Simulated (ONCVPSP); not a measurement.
## Pseudopotential generation for Lu: ONCV, PBEsol, scalar-relativistic.

Input for ONCVPSP 4.0.1:

```
# ATOM AND REFERENCE CONFIGURATION
# atsym  z   nc   nv     iexc    psfile
  Lu 71.00    9    5  -116133      upf
#
#   n    l    f
    1    0    2.00
    2    0    2.00
    2    1    6.00
    3    0    2.00
    3    1    6.00
    3    2   10.00
    4    0    2.00
    4    1    6.00
    4    2   10.00
    4    3   14.00
    5    0    2.00
    5    1    6.00
    5    2    1.00
    6    0    2.00
#
# PSEUDOPOTENTIAL AND OPTIMIZATION
# lmax
    3
#
#   l,   rc,      ep,       ncon, nbas, qcut
    0    1.75    0.00    5   10    6.50
    1    1.70    0.00    4    7    8.60
    2    2.85    0.00    4    8    6.10
    3    0.90    0.00    5    9   15.70
#
# LOCAL POTENTIAL
# lloc, lpopt,  rc(5),   dvloc0
    4    4    0.90    0.00
#
# VANDERBILT-KLEINMAN-BYLANDER PROJECTORs
# l, nproj, debl
    0    2    2.60
    1    2    1.40
    2    2    2.40
    3    1    0.40
#
# MODEL CORE CHARGE
# icmod, fcfact, rcfact
    0    0.00    0.00
#
# LOG DERIVATIVE ANALYSIS
# epsh1, epsh2, depsh
   -4.00    5.00    0.02
#
# OUTPUT GRID
# rlmax, drl
    6.00    0.01
#
# TEST CONFIGURATIONS
# ncnf
    4
# nvcnf
#   n    l    f
    5
    4    3   14.00
    5    0    2.00
    5    1    6.00
    5    2    1.00
    6    0    1.00
#
    5
    4    3   14.00
    5    0    2.00
    5    1    6.00
    5    2    1.00
    6    0    0.00
#
    5
    4    3   14.00
    5    0    2.00
    5    1    6.00
    5    2    0.00
    6    0    0.00
#
    6
    4    3   14.00
    5    0    2.00
    5    1    6.00
    5    2    1.00
    6    0    0.00
    6    1    1.00
#
```

Command:

```bash
oncvpsp.x < Lu.dat > Lu.out
```

Resulting log (shortened: citation, most of the input echo, consistency checks and plot data are left out):

```
ONCVPSP  (Optimized Norm-Conservinng Vanderbilt PSeudopotential)
scalar-relativistic version 4.0.1

#   n    l    f        energy (Ha)
    1    0    2.00    -2.3233782E+03
    2    0    2.00    -3.9550422E+02
    2    1    6.00    -3.4795845E+02
    3    0    2.00    -8.9621588E+01
    3    1    6.00    -7.5356799E+01
    3    2   10.00    -5.8231652E+01
    4    0    2.00    -1.7830037E+01
    4    1    6.00    -1.3149356E+01
    4    2   10.00    -7.0471616E+00
    4    3   14.00    -3.5470226E-01
    5    0    2.00    -2.2448589E+00
    5    1    6.00    -1.1641845E+00
    5    2    1.00    -6.4965231E-02
    6    0    2.00    -1.7183639E-01

Reference configufation results
  iterations    41
  all-electron total energy (Ha)   -1.45588829D+04

Begin loop to  construct optimized pseudo wave functions
and semi-local pseudopoentials for all angular momenta

Calculating optimized projector #   1

 for l=   0

    Fraction of norm inside rc  0.918459
    Optimizing pswf for qcut=   6.50 a_B^-1,  ecut=  21.13 Ha
    Residual kinetic energy error=  9.83D-05 Ha

    Energy error per electron        Cutoff
         Ha          eV             Ha
         0.01000     0.27211       13.78
         0.00100     0.02721       17.60
         0.00010     0.00272       21.10
         0.00001     0.00027       89.18

Calculating optimized projector #   2

 for l=   0

    Fraction of norm inside rc  0.043265
    Optimizing pswf for qcut=   6.50 a_B^-1,  ecut=  21.13 Ha
    Residual kinetic energy error=  2.84D-05 Ha

    Energy error per electron        Cutoff
         Ha          eV             Ha
         0.01000     0.27211       10.17
         0.00100     0.02721       15.50
         0.00010     0.00272       19.23
         0.00001     0.00027       29.24

   Wellstate for l =  1  n =  6
     eigenvalue =   0.2358
     asymptotic potential =   0.7358
     half-point radius =  4.0749

Calculating optimized projector #   1

 for l=   1

    Fraction of norm inside rc  0.763979
    Optimizing pswf for qcut=   8.59 a_B^-1,  ecut=  36.93 Ha
    Residual kinetic energy error=  2.45D-07 Ha

    Energy error per electron        Cutoff
         Ha          eV             Ha
         0.01000     0.27211       16.17
         0.00100     0.02721       22.97
         0.00010     0.00272       27.97
         0.00001     0.00027       31.66

Calculating optimized projector #   2

 for l=   1

    Fraction of norm inside rc  0.083335
    Optimizing pswf for qcut=   8.59 a_B^-1,  ecut=  36.93 Ha
    Residual kinetic energy error=  1.70D-07 Ha

    Energy error per electron        Cutoff
         Ha          eV             Ha
         0.01000     0.27211        7.66
         0.00100     0.02721       20.86
         0.00010     0.00272       26.78
         0.00001     0.00027       31.17

   Wellstate for l =  2  n =  8
     eigenvalue =   2.3350
     asymptotic potential =   2.8350
     half-point radius =  5.2307

Calculating optimized projector #   1

 for l=   2

    Fraction of norm inside rc  0.584339
    Optimizing pswf for qcut=   6.10 a_B^-1,  ecut=  18.62 Ha
    Residual kinetic energy error=  4.00D-09 Ha

    Energy error per electron        Cutoff
         Ha          eV             Ha
         0.01000     0.27211        7.10
         0.00100     0.02721        9.87
         0.00010     0.00272       12.16
         0.00001     0.00027       14.00

Calculating optimized projector #   2

 for l=   2

    Fraction of norm inside rc  0.210082
    Optimizing pswf for qcut=   6.10 a_B^-1,  ecut=  18.62 Ha
    Residual kinetic energy error=  2.14D-07 Ha

    Energy error per electron        Cutoff
         Ha          eV             Ha
         0.01000     0.27211        9.43
         0.00100     0.02721       11.99
         0.00010     0.00272       14.16
         0.00001     0.00027       15.97

Calculating optimized projector #   1

 for l=   3

    Fraction of norm inside rc  0.754702
    Optimizing pswf for qcut=  15.69 a_B^-1,  ecut= 123.11 Ha
    Residual kinetic energy error=  1.44D-02 Ha

    Energy error per electron        Cutoff
         Ha          eV             Ha
         0.01000     0.27211      130.93
         0.00100     0.02721      380.12
         0.00010     0.00272      430.92
         0.00001     0.00027      529.82

Construct Vanderbilt / Kleinmman-Bylander projectors

B matrix Hermiticity error, ll=   0
   1   2    2.1342E-04

  Orthonormal projector coefficients  1.5981E+01  1.9923E+00

B matrix Hermiticity error, ll=   1
   1   2    1.6313E-04

  Orthonormal projector coefficients  1.2786E+01  1.4853E+00

B matrix Hermiticity error, ll=   2
   1   2    9.3731E-05

  Orthonormal projector coefficients -2.2850E+01  2.9401E+00

Pseudoatom total energy -267.541443

Diagnostic tests using Vanderbilt-Kleinman-Bylander pseudopotentials
  1 or more projectors used as specified by nproj input data

   l    rcore       rmatch      e in        delta e   norm test  slope test

   0   1.7527405   1.8059575  -2.2448589  -0.0000013   1.0001586   1.0001550
   0   1.7527405   1.8059575  -0.1718364   0.0000027   1.0000400   1.0000379

   1   1.7010916   1.7527405  -1.1641845  -0.0000055   1.0001214   1.0001355
   1   1.7010916   1.7527405   0.2358155   0.0000043   1.0003165   1.0003165

   2   2.8625431   2.9494561  -0.0649652   0.0000009   1.0000129   1.0000235
   2   2.8625431   2.9494561   2.3350348   0.0000116   1.0001748   1.0001748

   3   0.9022809   0.9296761  -0.3547023   0.0000508   1.0000189   0.9999714

 Testing for bound ghosts
   n   l    E NL Schr. Eq   E Basis Diag.   E Cutoff

   1   0       -2.244860       -2.244858    146.18
   2   0       -0.171834       -0.101210    146.18

   2   1       -1.164190       -1.164097     76.99

       2                      -17.360964     41.99  WARNING - GHOST(-)
   3   2       -0.064964       -0.062943     41.99

   4   3       -0.354652       -0.345716    477.47

 Testing for highly-localized positive-energy ghosts
       l    <radius>/rc     E Basis Diag.   E Cutoff

       0        0.187700        1.282705    146.18  WARNING - GHOST(+)

       1        0.812868        8.906584     76.99  WARNING - GHOST(+)

Test configuration 0

   n   l     f        eae           eps        diff
   1   0  2.0000-2323.37821153
   2   0  2.0000 -395.50421633
   2   1  6.0000 -347.95844999
   3   0  2.0000  -89.62158821
   3   1  6.0000  -75.35679894
   3   2 10.0000  -58.23165170
   4   0  2.0000  -17.83003700
   4   1  6.0000  -13.14935638
   4   2 10.0000   -7.04716163
   4   3 14.0000   -0.35470226   -0.35465150    5.08D-05
   5   0  2.0000   -2.24485892   -2.24486019   -1.27D-06
   5   1  6.0000   -1.16418454   -1.16419007   -5.54D-06
   5   2  1.0000   -0.06496523   -0.06496436    8.70D-07
   6   0  2.0000   -0.17183639   -0.17183370    2.69D-06

    Total energies and differences
      AE_ref= -1.45588829D+04  AE_tst= -1.45588829D+04  dif=  0.00D+00
      PS_ref= -2.67541443D+02  PS_tst= -2.67541443D+02  dif=  2.44D-12
      PSP excitation error= -2.44D-12

Test configuration 1

   n   l     f        eae           eps        diff
   1   0  2.0000-2323.62724347
   2   0  2.0000 -395.75189771
   2   1  6.0000 -348.20620746
   3   0  2.0000  -89.86888019
   3   1  6.0000  -75.60409935
   3   2 10.0000  -58.47893326
   4   0  2.0000  -18.07745598
   4   1  6.0000  -13.39680415
   4   2 10.0000   -7.29459369
   4   3 14.0000   -0.60206808   -0.60270299   -6.35D-04
   5   0  2.0000   -2.49260225   -2.49270355   -1.01D-04
   5   1  6.0000   -1.41190637   -1.41188761    1.88D-05
   5   2  1.0000   -0.29042168   -0.29039729    2.44D-05
   6   0  1.0000   -0.37586691   -0.37586855   -1.64D-06

    Total energies and differences
      AE_ref= -1.45588829D+04  AE_tst= -1.45586113D+04  dif=  2.72D-01
      PS_ref= -2.67541443D+02  PS_tst= -2.67269785D+02  dif=  2.72D-01
      PSP excitation error= -6.57D-05

Test configuration 2

   n   l     f        eae           eps        diff
   1   0  2.0000-2323.92213374
   2   0  2.0000 -396.04477677
   2   1  6.0000 -348.49921769
   3   0  2.0000  -90.16069655
   3   1  6.0000  -75.89593389
   3   2 10.0000  -58.77080778
   4   0  2.0000  -18.36963001
   4   1  6.0000  -13.68909105
   4   2 10.0000   -7.58696013
   4   3 14.0000   -0.89430801   -0.89581476   -1.51D-03
   5   0  2.0000   -2.78577317   -2.78594493   -1.72D-04
   5   1  6.0000   -1.70358191   -1.70353634    4.56D-05
   5   2  1.0000   -0.55172754   -0.55166283    6.47D-05

    Total energies and differences
      AE_ref= -1.45588829D+04  AE_tst= -1.45581254D+04  dif=  7.57D-01
      PS_ref= -2.67541443D+02  PS_tst= -2.66783742D+02  dif=  7.58D-01
      PSP excitation error= -2.26D-04

Test configuration 3

psatom: WARNING lschvkbb convergence error n,l,iter=   3   2   3
ea(ii),et,emin,emax -6.496436E-02 -7.146080E-02 -7.146080E-02 -7.146080E-02
run_config: WARNING for fully non-local PS atom, stg. 1
 WARNING no output for configuration 4

Test configuration 4

   n   l     f        eae           eps        diff
   1   0  2.0000-2323.68153688
   2   0  2.0000 -395.80560093
   2   1  6.0000 -348.25990370
   3   0  2.0000  -89.92229265
   3   1  6.0000  -75.65751111
   3   2 10.0000  -58.53236959
   4   0  2.0000  -18.13114836
   4   1  6.0000  -13.45055212
   4   2 10.0000   -7.34839369
   4   3 14.0000   -0.65590116   -0.65718922   -1.29D-03
   5   0  2.0000   -2.54735580   -2.54742341   -6.76D-05
   5   1  6.0000   -1.46564350   -1.46553286    1.11D-04
   5   2  1.0000   -0.33077808   -0.33070988    6.82D-05
   6   1  1.0000   -0.24764769   -0.24764625    1.44D-06

    Total energies and differences
      AE_ref= -1.45588829D+04  AE_tst= -1.45584545D+04  dif=  4.28D-01
      PS_ref= -2.67541443D+02  PS_tst= -2.67112987D+02  dif=  4.28D-01
      PSP excitation error= -1.09D-04
```

Note: ghosts flagged at negative energy: d at -472.4 eV; GHOST(+) flagged for s at 34.9 eV, p at 242.4 eV. A true bound ghost makes a file unfit for plane-wave use.

The run took about 7.2 s on one core of a shared server CPU.
